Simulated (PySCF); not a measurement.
PySCF input for C3H9ClOSi, SMILES CC(C)(O)[SiH2]Cl, r2SCAN/def2-TZVP. Geometry: PBE-D3(BJ)/def2-SVP. One conformer was computed; it need not be the lowest.

```python
import numpy as np
from pyscf import gto, scf, dft, lo
from pyscf.data import radii
from pyscf.prop.polarizability import rks as pol

mol = gto.M(
    atom='''
    C    -0.32646701    1.98339679    1.31628851
    C    -0.54842981    0.66590663    0.57390753
    C    -1.31552562   -0.34763200    1.43124231
    O    -1.28700759    0.99285981   -0.61575731
    Si    1.13540936   -0.04106122   -0.02628102
    Cl    0.61273542   -1.57896813   -1.36544713
    H    -1.30970477    2.42085153    1.59161942
    H     0.19999241    2.71877429    0.67579876
    H     0.25815963    1.83228238    2.24589718
    H    -0.78471670   -0.56925079    2.37979717
    H    -1.45401424   -1.30588477    0.88878247
    H    -2.31923998    0.06028629    1.67420845
    H    -1.36737779    0.16515391   -1.13245262
    H     1.99553073   -0.64744740    1.04910717
    H     1.90773257    0.98964293   -0.79479435
    ''',
    basis='def2-TZVP',
    charge=0,
    spin=0,
    max_memory=1600,
    verbose=4,
)
mf = dft.RKS(mol, xc='r2scan').density_fit(auxbasis='def2-universal-jkfit')
mf.grids.level = 4
mf.conv_tol = 1e-10
mf.max_cycle = 100
mf.kernel()
mf.analyze()

# [left out here: the lines that compute and print the populations, bond orders and multipoles]
```

Program output:

```
[...]
MO #241 energy= 6.8814510163814    occ= 0
MO #242 energy= 7.09920108149069   occ= 0
MO #243 energy= 7.27562187924364   occ= 0
MO #244 energy= 10.800947308602    occ= 0
MO #245 energy= 10.8040517236018   occ= 0
MO #246 energy= 10.8414945384327   occ= 0
MO #247 energy= 11.3517179342022   occ= 0
MO #248 energy= 22.3052445307388   occ= 0
MO #249 energy= 22.3244877702038   occ= 0
MO #250 energy= 22.4960241994419   occ= 0
MO #251 energy= 25.0516304168396   occ= 0
MO #252 energy= 44.0587433480246   occ= 0
 ** Mulliken pop on meta-lowdin orthogonal AOs  **
 ** Mulliken pop  **
pop of  0 C 1s            1.99991
pop of  0 C 2s            1.05031
pop of  0 C 3s            0.00204
pop of  0 C 4s            0.00097
pop of  0 C 5s            0.00003
pop of  0 C 2px           1.13164
pop of  0 C 2py           1.04477
pop of  0 C 2pz           1.09608
pop of  0 C 3px           0.00193
pop of  0 C 3py           0.00245
pop of  0 C 3pz           0.00284
pop of  0 C 4px           0.00057
pop of  0 C 4py           0.00036
pop of  0 C 4pz           0.00030
pop of  0 C 3dxy          0.00068
pop of  0 C 3dyz          0.00106
pop of  0 C 3dz^2         0.00046
pop of  0 C 3dxz          0.00110
pop of  0 C 3dx2-y2       0.00072
pop of  0 C 4dxy          0.00031
pop of  0 C 4dyz          0.00021
pop of  0 C 4dz^2         0.00026
pop of  0 C 4dxz          0.00025
pop of  0 C 4dx2-y2       0.00017
pop of  0 C 4f-3          0.00032
pop of  0 C 4f-2          0.00053
pop of  0 C 4f-1          0.00003
pop of  0 C 4f+0          0.00017
pop of  0 C 4f+1          0.00049
pop of  0 C 4f+2          0.00053
pop of  0 C 4f+3          0.00006
pop of  1 C 1s            1.99992
pop of  1 C 2s            1.01201
pop of  1 C 3s            0.00216
pop of  1 C 4s            0.00107
pop of  1 C 5s            0.00013
pop of  1 C 2px           1.03211
pop of  1 C 2py           1.01632
pop of  1 C 2pz           0.85864
pop of  1 C 3px           0.00211
pop of  1 C 3py           0.00263
pop of  1 C 3pz           0.00233
pop of  1 C 4px           0.00143
pop of  1 C 4py           0.00029
pop of  1 C 4pz           0.00038
pop of  1 C 3dxy          0.00162
pop of  1 C 3dyz          0.00229
pop of  1 C 3dz^2         0.00309
pop of  1 C 3dxz          0.00216
pop of  1 C 3dx2-y2       0.00212
pop of  1 C 4dxy          0.00035
pop of  1 C 4dyz          0.00034
pop of  1 C 4dz^2         0.00025
pop of  1 C 4dxz          0.00034
pop of  1 C 4dx2-y2       0.00039
pop of  1 C 4f-3          0.00021
pop of  1 C 4f-2          0.00047
pop of  1 C 4f-1          0.00010
pop of  1 C 4f+0          0.00015
pop of  1 C 4f+1          0.00033
pop of  1 C 4f+2          0.00046
pop of  1 C 4f+3          0.00007
pop of  2 C 1s            1.99991
pop of  2 C 2s            1.05669
pop of  2 C 3s            0.00198
pop of  2 C 4s            0.00112
pop of  2 C 5s            0.00005
pop of  2 C 2px           1.10349
pop of  2 C 2py           1.08573
pop of  2 C 2pz           1.09068
pop of  2 C 3px           0.00232
pop of  2 C 3py           0.00222
pop of  2 C 3pz           0.00244
pop of  2 C 4px           0.00049
pop of  2 C 4py           0.00053
pop of  2 C 4pz           0.00023
pop of  2 C 3dxy          0.00071
pop of  2 C 3dyz          0.00101
pop of  2 C 3dz^2         0.00056
pop of  2 C 3dxz          0.00113
pop of  2 C 3dx2-y2       0.00068
pop of  2 C 4dxy          0.00019
pop of  2 C 4dyz          0.00027
pop of  2 C 4dz^2         0.00028
pop of  2 C 4dxz          0.00015
pop of  2 C 4dx2-y2       0.00033
pop of  2 C 4f-3          0.00035
pop of  2 C 4f-2          0.00045
pop of  2 C 4f-1          0.00009
pop of  2 C 4f+0          0.00017
pop of  2 C 4f+1          0.00045
pop of  2 C 4f+2          0.00051
pop of  2 C 4f+3          0.00009
pop of  3 O 1s            1.99995
pop of  3 O 2s            1.66852
pop of  3 O 3s            0.00460
pop of  3 O 4s            0.00050
pop of  3 O 5s            0.00005
pop of  3 O 2px           1.77645
pop of  3 O 2py           1.61278
pop of  3 O 2pz           1.44466
pop of  3 O 3px           0.00722
pop of  3 O 3py           0.00317
pop of  3 O 3pz           0.00588
pop of  3 O 4px           0.00024
pop of  3 O 4py           0.00045
pop of  3 O 4pz           0.00016
pop of  3 O 3dxy          0.00191
pop of  3 O 3dyz          0.00257
pop of  3 O 3dz^2         0.00099
pop of  3 O 3dxz          0.00141
pop of  3 O 3dx2-y2       0.00341
pop of  3 O 4dxy          0.00014
pop of  3 O 4dyz          0.00011
pop of  3 O 4dz^2         0.00006
pop of  3 O 4dxz          0.00011
pop of  3 O 4dx2-y2       0.00023
pop of  3 O 4f-3          0.00008
pop of  3 O 4f-2          0.00010
pop of  3 O 4f-1          0.00006
pop of  3 O 4f+0          0.00012
pop of  3 O 4f+1          0.00013
pop of  3 O 4f+2          0.00028
pop of  3 O 4f+3          0.00002
pop of  4 Si 1s           1.99998
pop of  4 Si 2s           1.99977
pop of  4 Si 3s           1.09008
pop of  4 Si 4s           0.00413
pop of  4 Si 5s           0.00016
pop of  4 Si 2px          1.99990
pop of  4 Si 2py          1.99989
pop of  4 Si 2pz          1.99989
pop of  4 Si 3px          0.77452
pop of  4 Si 3py          0.66968
pop of  4 Si 3pz          0.72792
pop of  4 Si 4px          0.00889
pop of  4 Si 4py          0.01010
pop of  4 Si 4pz          0.00945
pop of  4 Si 5px          0.00075
pop of  4 Si 5py          0.00046
pop of  4 Si 5pz          0.00045
pop of  4 Si 6px          0.00005
pop of  4 Si 6py          0.00003
pop of  4 Si 6pz          0.00003
pop of  4 Si 3dxy         0.00827
pop of  4 Si 3dyz         0.00880
pop of  4 Si 3dz^2        0.00725
pop of  4 Si 3dxz         0.00954
pop of  4 Si 3dx2-y2      0.00585
pop of  4 Si 4dxy         0.00229
pop of  4 Si 4dyz         0.00285
pop of  4 Si 4dz^2        0.00044
pop of  4 Si 4dxz         0.00250
pop of  4 Si 4dx2-y2      0.00123
pop of  4 Si 4f-3         0.00029
pop of  4 Si 4f-2         0.00174
pop of  4 Si 4f-1         0.00060
pop of  4 Si 4f+0         0.00024
pop of  4 Si 4f+1         0.00033
pop of  4 Si 4f+2         0.00086
pop of  4 Si 4f+3         0.00028
pop of  5 Cl 1s           1.99999
pop of  5 Cl 2s           1.99978
pop of  5 Cl 3s           1.86900
pop of  5 Cl 4s           0.00102
pop of  5 Cl 5s           0.00016
pop of  5 Cl 2px          1.99994
pop of  5 Cl 2py          1.99993
pop of  5 Cl 2pz          1.99993
pop of  5 Cl 3px          1.89995
pop of  5 Cl 3py          1.73863
pop of  5 Cl 3pz          1.78665
pop of  5 Cl 4px          0.00183
pop of  5 Cl 4py          0.00164
pop of  5 Cl 4pz          0.00164
pop of  5 Cl 5px          0.00021
pop of  5 Cl 5py          0.00032
pop of  5 Cl 5pz          0.00026
pop of  5 Cl 6px          0.00013
pop of  5 Cl 6py          0.00012
pop of  5 Cl 6pz          0.00011
pop of  5 Cl 3dxy         0.00285
pop of  5 Cl 3dyz         0.00753
pop of  5 Cl 3dz^2        0.00249
pop of  5 Cl 3dxz         0.00203
pop of  5 Cl 3dx2-y2      0.00284
pop of  5 Cl 4dxy         0.00025
pop of  5 Cl 4dyz         0.00037
pop of  5 Cl 4dz^2        0.00030
pop of  5 Cl 4dxz         0.00014
pop of  5 Cl 4dx2-y2      0.00021
pop of  5 Cl 4f-3         0.00009
pop of  5 Cl 4f-2         0.00028
pop of  5 Cl 4f-1         0.00033
pop of  5 Cl 4f+0         0.00016
pop of  5 Cl 4f+1         0.00006
pop of  5 Cl 4f+2         0.00033
pop of  5 Cl 4f+3         0.00012
pop of  6 H 1s            0.87250
pop of  6 H 2s            0.00427
pop of  6 H 3s            0.00228
pop of  6 H 2px           0.00049
pop of  6 H 2py           0.00019
pop of  6 H 2pz           0.00009
pop of  7 H 1s            0.87276
pop of  7 H 2s            0.00408
pop of  7 H 3s            0.00224
pop of  7 H 2px           0.00016
pop of  7 H 2py           0.00041
pop of  7 H 2pz           0.00026
pop of  8 H 1s            0.87948
pop of  8 H 2s            0.00343
pop of  8 H 3s            0.00205
pop of  8 H 2px           0.00024
pop of  8 H 2py           0.00006
pop of  8 H 2pz           0.00059
pop of  9 H 1s            0.87794
pop of  9 H 2s            0.00351
pop of  9 H 3s            0.00209
pop of  9 H 2px           0.00018
pop of  9 H 2py           0.00012
pop of  9 H 2pz           0.00058
pop of  10 H 1s           0.88064
pop of  10 H 2s           0.00398
pop of  10 H 3s           0.00215
pop of  10 H 2px          0.00012
pop of  10 H 2py          0.00059
pop of  10 H 2pz          0.00017
pop of  11 H 1s           0.87446
pop of  11 H 2s           0.00443
pop of  11 H 3s           0.00226
pop of  11 H 2px          0.00056
pop of  11 H 2py          0.00014
pop of  11 H 2pz          0.00009
pop of  12 H 1s           0.65047
pop of  12 H 2s           0.00729
pop of  12 H 3s           0.00532
pop of  12 H 2px          0.00189
pop of  12 H 2py          0.00100
pop of  12 H 2pz          0.00118
pop of  13 H 1s           1.08617
pop of  13 H 2s           0.00384
pop of  13 H 3s           0.00098
pop of  13 H 2px          0.00126
pop of  13 H 2py          0.00092
pop of  13 H 2pz          0.00196
pop of  14 H 1s           1.07872
pop of  14 H 2s           0.00405
pop of  14 H 3s           0.00070
pop of  14 H 2px          0.00094
pop of  14 H 2py          0.00181
pop of  14 H 2pz          0.00136
 [note: PySCF takes these on meta-Lowdin orbitals]
 ** Mulliken atomic charges  **
charge of    0C =     -0.34153
charge of    1C =      0.05375
charge of    2C =     -0.35531
charge of    3O =     -0.53634
charge of    4Si =      0.65053
charge of    5Cl =     -0.32164
charge of    6H =      0.12018
charge of    7H =      0.12009
charge of    8H =      0.11415
charge of    9H =      0.11558
charge of   10H =      0.11234
charge of   11H =      0.11806
charge of   12H =      0.33286
charge of   13H =     -0.09513
charge of   14H =     -0.08758
Dipole moment(X, Y, Z, Debye):  0.20710,  0.10149,  1.66602
Mulliken charges [-0.3319  0.0812 -0.3543 -0.4397  0.3772 -0.2872  0.1133  0.1246  0.1116
  0.1096  0.1175  0.1182  0.3093 -0.0289 -0.0205] spin [0. 0. 0. 0. 0. 0. 0. 0. 0. 0. 0. 0. 0. 0. 0.]
lowdin charges [-0.2823 -0.5422 -0.2928  0.0062  0.0686  0.1673  0.13    0.1302  0.1294
  0.1294  0.124   0.1278  0.1725 -0.0369 -0.031 ] spin [0. 0. 0. 0. 0. 0. 0. 0. 0. 0. 0. 0. 0. 0. 0.]
meta_lowdin charges [-0.3415  0.0538 -0.3553 -0.5363  0.6505 -0.3216  0.1202  0.1201  0.1142
  0.1156  0.1123  0.1181  0.3329 -0.0951 -0.0876] spin [0. 0. 0. 0. 0. 0. 0. 0. 0. 0. 0. 0. 0. 0. 0.]
IAO charges [-0.4228 -0.0011 -0.4363 -0.5558  0.7756 -0.3361  0.1489  0.1491  0.1414
  0.1433  0.1405  0.147   0.3489 -0.1263 -0.1163] spin [0. 0. 0. 0. 0. 0. 0. 0. 0. 0. 0. 0. 0. 0. 0.]
bond order C1-C2: Mayer 0.932, Wiberg (Lowdin) 1.232
bond order C1-C3: Mayer -0.008, Wiberg (Lowdin) 0.148
bond order C2-C3: Mayer 0.966, Wiberg (Lowdin) 1.232
bond order C1-O4: Mayer -0.042, Wiberg (Lowdin) 0.118
bond order C2-O4: Mayer 0.946, Wiberg (Lowdin) 1.476
bond order C3-O4: Mayer 0.018, Wiberg (Lowdin) 0.120
bond order C1-Si5: Mayer 0.017, Wiberg (Lowdin) 0.161
bond order C2-Si5: Mayer 0.982, Wiberg (Lowdin) 0.990
bond order C3-Si5: Mayer 0.016, Wiberg (Lowdin) 0.153
bond order O4-Si5: Mayer 0.084, Wiberg (Lowdin) 0.168
bond order Si5-Cl6: Mayer 1.061, Wiberg (Lowdin) 1.717
bond order C1-H7: Mayer 0.959, Wiberg (Lowdin) 0.885
bond order C1-H8: Mayer 0.969, Wiberg (Lowdin) 0.893
bond order C1-H9: Mayer 0.968, Wiberg (Lowdin) 0.893
bond order C3-H10: Mayer 0.962, Wiberg (Lowdin) 0.893
bond order C3-H11: Mayer 0.954, Wiberg (Lowdin) 0.893
bond order C3-H12: Mayer 0.964, Wiberg (Lowdin) 0.889
bond order O4-H13: Mayer 0.875, Wiberg (Lowdin) 0.996
bond order Si5-H14: Mayer 0.916, Wiberg (Lowdin) 0.934
bond order Si5-H15: Mayer 0.934, Wiberg (Lowdin) 0.931
dipole / D [0.2071 0.1015 1.666 ] traceless quadrupole (Buckingham) / D A [[ 0.4561  4.6304  0.6433]
 [ 4.6304 -2.5137  1.812 ]
 [ 0.6433  1.812   2.0576]]
ESP charges [-0.5965  0.639  -0.6387 -0.6052  0.035  -0.1546  0.1699  0.1668  0.153
  0.1636  0.1426  0.1672  0.3622 -0.0019 -0.0024]
Isotropic polarizability 81.0169706357
Polarizability anisotropy 2.80929977816
 [note: PySCF takes this from the diagonal elements only (80.71, 82.77, 79.57 bohr^3), so it depends on the axes; the true anisotropy also includes the off-diagonal elements (xy -2.01, xz -3.50, yz 8.69 bohr^3) and is much larger]
```

Self-consistency was reached.
